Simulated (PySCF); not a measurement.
# Ag(CO)Me (SMILES [CH3][Ag]<-[C-]#[O+]): shieldings with and without spin–orbit coupling

Geometry (Å), atoms numbered from 1 in this order:
```xyz
7

Ag   -0.012    0.003    0.599
C    -0.089    0.062    2.642
O    -0.129    0.087    3.768
C     0.069   -0.055   -1.474
H    -0.943   -0.030   -1.908
H     0.566   -0.975   -1.825
H     0.630    0.806   -1.871
```

Calculated values (PySCF 2.14 with density-fitted X2C routines): GIAO shieldings, PBE0/pcJ-1 (dyall-v2z on Ag), no solvent, finite nuclei, PBE0-D3(BJ)/def2-SVP geometry.

Equivalent atoms are averaged.

Isotropic shieldings, without relativity:
```csv
atoms,σ (ppm)
Ag1,3023
O3,-48.3
C2,13.6
C4,204.1
H5/H6/H7,32.03
```

(1) How do these values change with scalar relativity and with spin–orbit coupling?

(2) How much does spin–orbit coupling lower the total energy, and what happens to the HOMO–LUMO gap?

Results:

(1) 
```tsv
atoms	place against the nearest atom past Zn	scalar change	spin change	σ, full (ppm)
Ag1	itself	-8	+681	3697
O3	2 bonds away	+7.0	+2.5	-38.8
C2	bonded	+0.5	-7.6	6.4
C4	bonded	-4.2	-1.2	198.8
H5/H6/H7	2 bonds away	-0.21	-0.18	31.64
```

Scalar change: spin-free X2C less non-relativistic. Spin change: spin–orbit X2C less spin-free X2C; at a heavy nucleus it also holds the spin-dependent field terms, which shield all compounds of the element alike (a few ppm at F already). Among H and C the largest spin change is at C2 (bonded): deshielded by 7.6 ppm, so its chemical shift rises against a spin-free estimate.

(2) With screened-nuclear spin–orbit coupling the energy falls by 15.0 eV, nearly all of it in the cores of the heavy atoms; the gap goes from 4.18 to 4.16 eV.

Cost: 3 timed runs behind this (PBE0/pcJ-1 Ag:dyall-v2z NMR shielding; inputs of 7 atoms) took 40 s to 2.7 min of wall time each, on one thread of Intel Xeon Platinum 8259CL. The hosts were shared, so the times are rough.
